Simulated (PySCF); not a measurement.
# Rn+ (radon, charge +1): UHF calculation

Configuration: [Xe] 4f14 5d10 6s1 6p5 6d1, one real determinant (an excited configuration). Calculation: PySCF 2.14, in aug-cc-pVQZ-PP with ECP60MDF (7s7p5d3f2g, 92 functions); scalar relativity through the core potential.

```json
{
 "Total energy": "-286.143046 hartree",
 "One-electron energy": "-485.8864 hartree",
 "Hartree (Coulomb) energy": "218.7865 hartree",
 "Exchange energy": "-19.0431 hartree",
 "⟨S²⟩": "3.7569",
 "⟨L²⟩": "7.542",
 "Sum of ⟨r⟩": "34.90 bohr",
 "Sum of ⟨r²⟩": "70.08 bohr²",
 "Traceless quadrupole moment −½Σ⟨3z² − r²⟩ along its main axis": "2.68 e·bohr²"
}
```

```csv
shell,electrons,mean orbital energy (hartree),spread (hartree),"rms radius, mean of both spins (bohr)"
5s α,1,-8.87683,0,0.830
5s β,1,-8.83770,0,0.830
5p α,3,-6.08478,0.02321,0.931
5p β,3,-6.05913,0.00131,0.931
5d α,5,-2.63007,0.03246,1.14
5d β,5,-2.59880,0.00708,1.14
6s α,1,-1.60148,0,1.96
6p α,3,-0.90554,0.06761,2.43
6p β,2,-0.74416,0,2.43
6d α,1,-0.30267,0,4.15
```

⟨L²⟩ = 7.54 against 12 for a pure F term, so this real determinant mixes terms. Energies and moments cover only the electrons outside the core potential. Spin-orbit coupling, absent here, splits the open shell strongly. The outer electron is Rydberg-like, and this basis confines it to a smaller radius and binds it less than a complete one would.
